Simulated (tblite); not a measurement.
Compound: C₅H₁₁NOSi₂.
SMILES with atom numbers: `[CH3:1][C:2](=[O:3])[Si@@H:4]1[CH:5]=[CH:6][CH2:7][NH:8][SiH2:9]1` (hydrogens: H10, H11, H12 on C1; H13 on Si4; H14 on C5; H15 on C6; H16, H17 on C7; H18 on N8; H19, H20 on Si9)

A start from a force field or distance geometry was refined with GFN2-xTB geometry optimisation, gas phase in tblite. Values at the start:

```tsv
coordinate	start
C1–C2	1.481 Å
C1–H10	1.111 Å
C2=O3	1.241 Å
C2–Si4	1.805 Å
Si4–C5	1.869 Å
Si4–Si9	2.221 Å
Si4–H13	1.497 Å
C5=C6	1.367 Å
C5–H14	1.066 Å
C6–C7	1.460 Å
C6–H15	1.094 Å
C7–N8	1.423 Å
C7–H16	1.121 Å
C7–H17	1.123 Å
N8–Si9	1.785 Å
N8–H18	1.043 Å
C1–C2–O3	116.1°
C1–C2–Si4	126.0°
C2–Si4–C5	115.3°
Si4–C5–C6	113.2°
C5–Si4–Si9	105.9°
C5–C6–C7	121.4°
C6–C7–N8	119.2°
C7–N8–Si9	107.4°
C1–C2–Si4–C5	19°
C5–C6–C7–N8	-72°
C6–C7–N8–Si9	80°
C7–N8–Si9–Si4	-24°
```

Question: How do these coordinates change at the GFN2-xTB level?

Answer: 
| coordinate | GFN2-xTB (Å or °) | change |
| --- | --- | --- |
| C2–Si4 | 1.929 | +0.124 |
| Si4–Si9 | 2.319 | +0.098 |
| N8–Si9 | 1.731 | -0.054 |
| C6–C7 | 1.511 | +0.051 |
| C5=C6 | 1.330 | -0.037 |
| N8–H18 | 1.008 | -0.035 |
| C2=O3 | 1.210 | -0.031 |
| Si4–H13 | 1.470 | -0.027 |
| C7–H17 | 1.096 | -0.027 |
| Si4–C5 | 1.896 | +0.027 |
| C7–N8 | 1.450 | +0.027 |
| C7–H16 | 1.094 | -0.027 |
| C1–C2 | 1.507 | +0.026 |
| C1–H10 | 1.089 | -0.022 |
| C5–H14 | 1.084 | +0.018 |
| C6–H15 | 1.085 | -0.009 |
| Si4–C5–C6 | 125.0 | +11.8 |
| C7–N8–Si9 | 119.2 | +11.8 |
| C1–C2–Si4 | 117.4 | -8.6 |
| C2–Si4–C5 | 107.1 | -8.2 |
| C1–C2–O3 | 122.2 | +6.1 |
| C5–Si4–Si9 | 101.4 | -4.5 |
| C5–C6–C7 | 125.6 | +4.2 |
| C6–C7–N8 | 115.1 | -4.1 |
| C1–C2–Si4–C5 | 48 | +29 |
| C5–C6–C7–N8 | -48 | +24 |
| C7–N8–Si9–Si4 | -40 | -16 |
| C6–C7–N8–Si9 | 71 | -9 |

The energy falls by 98.7 kJ/mol over 216 L-BFGS steps, the largest force on an atom goes from 3.69 to 0.008 eV/Å, and the atoms move by 0.535 Å rms after alignment. The bond that changes most is C2–Si4 (carbonyl carbon to SiH silicon), which lengthens by 0.124 Å. Bonds longer at the end by more than 0.005 Å: 8 of 20; shorter: 12. Among the dihedrals that turn most is C1–C2–Si4–Si9, from -105° to -63°. Rotational constants go from 1768, 938.2, 773.0 to 1787, 849.4, 741.4 MHz.

On an Arm Neoverse V2 with one thread, no GPU, shared host, this took 1.7 s of wall time.

Its GFN2-xTB frequencies are all real (lowest 34 cm⁻¹). The numbers are those of one conformer.

All values are computed, not measured.
